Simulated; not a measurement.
Task: All-electron atom: Md81+ in [Ar] 3d2. Calculated with a radial shooting solver on a logarithmic mesh with Libxc functionals: Dirac Kohn-Sham, PBE, spin-unpolarised, spherical densities, point nucleus; open shells are shared between the two j in proportion to 2j + 1.

Spin-orbit splittings of the eigenvalues, e(l+1/2) - e(l-1/2), with zeta = 2 splitting/(2l+1) and mean radii in bohr:

shell  occ.  splitting (eV)  zeta (eV)  <r> j=l-1/2  <r> j=l+1/2
2p        6            6249       4166      0.03851      0.04983
3p        6            1653       1102       0.1128       0.1305
3d        2               ?          ?       0.1108       0.1159

Estimate the 3d splitting.

Result: 333.3 eV (zeta = 133.3 eV).

The run behind this took 0.07 s of wall time on one thread (processor not recorded).
